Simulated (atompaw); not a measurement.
# Ra: PAW (atompaw) pseudisation with PBEsol, scalar-relativistic reference atom.

Input for atompaw 4.2.0.5:

```
Ra 88
GGA-PBESOL scalarrelativistic loggrid 2001 logderivrange -5 5 251
7 7 6 4 0 0
7 1 0
6 2 0
0 0 0
c
c
c
c
c
v
v
c
c
c
c
v
v
c
c
c
v
c
3
3.00 2.70 2.85 1.55
n
n
y
2.15
n
y
0.45
y
2.4
n
custom rrkj gramschmidtortho besselshape
bessel
2.35
3.00
2.75
3.00
3.00
3.00
3.00
3.00
PWSCFOUT
UPFDX 0.0125d0 UPFXMIN -7.d0 UPFZMESH 88.d0
END
```

Command:

```bash
atompaw < Ra.input > Ra.log
```

Output (summary file):

```
Completed calculations for Ra (AE)

 Exchange-correlation type: GGA, Perdew-Burke-Ernzerhof modified (PBEsol)

 Radial integration grid is logarithmic
 r0 =   7.8597703E-05 h =   6.9165979E-03   n =      2001 rmax =   8.0000000E+01

 Scalar relativistic calculation

 AEatom converged in  38 iterations
   nz     =  88.00
   delta  =       3.259495640978E-15

 All Electron Orbital energies:
  n  l      occupancy      energy
  1  0      2.0000000E+00 -7.6592773E+03
  2  0      2.0000000E+00 -1.4076140E+03
  3  0      2.0000000E+00 -3.4915058E+02
  4  0      2.0000000E+00 -8.5631815E+01
  5  0      2.0000000E+00 -1.7818938E+01
  6  0      2.0000000E+00 -2.5745730E+00
  7  0      2.0000000E+00 -2.4307309E-01
  2  1      6.0000000E+00 -1.1855877E+03
  3  1      6.0000000E+00 -2.8681214E+02
  4  1      6.0000000E+00 -6.5244096E+01
  5  1      6.0000000E+00 -1.1727552E+01
  6  1      6.0000000E+00 -1.2203667E+00
  7  1      0.0000000E+00 -7.2707902E-02
  3  2      1.0000000E+01 -2.2913420E+02
  4  2      1.0000000E+01 -4.3518597E+01
  5  2      1.0000000E+01 -5.0847924E+00
  6  2      0.0000000E+00 -9.7536619E-02
  4  3      1.4000000E+01 -2.0031192E+01

 Total energy
   Total                    :   -49936.01433833535702

 ---
 Completed calculations for Ra (SC)

 Exchange-correlation type: GGA, Perdew-Burke-Ernzerhof modified (PBEsol)

 Radial integration grid is logarithmic
 r0 =   7.8597703E-05 h =   6.9165979E-03   n =      2001 rmax =   8.0000000E+01

 Scalar relativistic calculation

 SCatom converged in   6 iterations
   nz     =  88.00
   delta  =       2.893201605138E-17

 Valence Electron Orbital energies:
  n  l      occupancy      energy
   6  0      2.0000000E+00 -2.5745730E+00
   7  0      2.0000000E+00 -2.4307309E-01
   6  1      6.0000000E+00 -1.2203667E+00
   7  1      0.0000000E+00 -7.2707902E-02
   6  2      0.0000000E+00 -9.7536619E-02

 Total energy
   Total                    :   -49936.01433832544717
   Valence                  :     -898.23167891496007

 PAW parameters:
       lmax =            3
         rc =    3.0148020275862750
        irc =         1527
   rc_shape =    2.7176902524774609
    rc_vloc =    2.8525116860106885
    rc_core =    1.5519561990557103
   Vloc: truncated form - Vps(r)=A.sin(qr)/r for r<rc
   Projector type: RRKJ pseudization + Gram-Schmidt ortho.
   Bessel compensation charge shape zeroed at   2.7177E+00

 Number of basis functions     8
 No.   n  nodes  l      Energy         Cp coeff         Occ
  1    6    5    0   -0.2574573E+01  0.1000000E+01  0.2000000E+01
  2    7    6    0   -0.2430731E+00 -0.2786030E+01  0.2000000E+01
  3    6    4    1   -0.1220367E+01  0.1000000E+01  0.6000000E+01
  4    7    5    1   -0.7270790E-01  0.4174785E+00  0.0000000E+00
  5    6    3    2   -0.9753662E-01  0.1000000E+01  0.0000000E+00
  6  999    4    2    0.2150000E+01  0.4422902E+01  0.0000000E+00
  7  999    1    3    0.4500000E+00  0.1000000E+01  0.0000000E+00
  8  999    2    3    0.2400000E+01  0.1906106E+00  0.0000000E+00

 Eigenvalues of overlap operator (in the basis of projectors):
    1        6.49042227E-02
    2        2.09681919E-01
    3        3.07658278E-01
    4        1.21704746E+00
    5        1.10482379E+01
    6        2.33161819E+01
    7        2.75162697E+01
    8        2.78595440E+01

 Orbital leakage outside PAW augmentation regions
   orb  is_core?  %out_of_sphere
   1 0    T           0.00
   2 0    T           0.00
   3 0    T           0.00
   4 0    T           0.00
   5 0    T           0.00
   6 0    F           1.90
   7 0    F          88.41
   2 1    T           0.00
   3 1    T          -0.00
   4 1    T           0.00
   5 1    T           0.00
   6 1    F          10.58
   7 1    F          96.62
   3 2    T           0.00
   4 2    T           0.00
   5 2    T           0.01
   6 2    F          71.07
   4 3    T           0.00

 Summary of PAW energies
   Total valence energy     :   -898.23167893528910
   Smooth energy            :     16.82607307053781
   One center               :   -915.05775200582696
   Smooth kinetic           :     17.45170790126652
   Vloc energy              :     21.33090116198281
   Smooth exch-corr         :    -27.90804291106557
   One-center xc            :   -832.07610671546172
```

The run took about 26 s on one core of a shared server CPU.
